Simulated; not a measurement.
Reactions of `C=[CH][GeH2][SiH3]`.

Isolated molecules relaxed with PBE0-D4/def2-TZVP; ΔE leaves out vibrations. CBS: MP2 limit from def2 TZ/QZ plus the TZ coupled-cluster correction, frozen cores. This one scheme is used for every species. For Ge outer-core shells are correlated without core-valence functions, which leaves a few kJ/mol of doubt a bond. Scalar relativity is left out up to krypton. One conformer a species, not always the lowest.

**Question.** Order these by ΔE at CCSD(T)/CBS, lowest first. (An estimate is asked.)
A. `C=[CH][GeH2][SiH3]` + `C#CC(=O)O` → `C#[C][GeH2][SiH3]` + `C=CC(=O)O`
B. `C=[CH][GeH2][SiH3]` + `C=C=C(N)F` → `C=C=C(F)N[SiH3]` + `C=[CH][GeH3]`
C. `C=[CH][GeH2][SiH3]` → `C=C[SiH3]` + `[GeH2]`
D. `C=[CH][GeH2][SiH3]` + `N#CB(Cl)Cl` → `[SiH3][GeH2][B](Cl)Cl` + `C=CC#N`
E. `C=[CH][GeH2][SiH3]` → `C[SiH]1[CH2][GeH2]1`
F. `C=[CH][GeH2][SiH3]` + `O[SiH2]B(O)F` → `C=[CH][GeH2][OH]` + `OB(F)[SiH2][SiH3]`
G. `C=[CH][GeH2][SiH3]` → `C=[CH][GeH3]` + `[SiH2]`

**Answer.** A (-0.57 eV), B (-0.34 eV), E (-0.24 eV), D (+0.17 eV), F (+0.67 eV), C (+1.83 eV), G (+2.63 eV).

Largest T1 diagnostic: 0.016, for `C#CC(=O)O`.

Wall-clock times of runs on species here: PBE0-D4/def2-TZVP vibrational analysis (10 runs), 0.9 s to 2.5 min each. They ran on 2 to 4 threads of various AMD EPYC and Arm Neoverse processors (where recorded). Some shared hosts; development build.
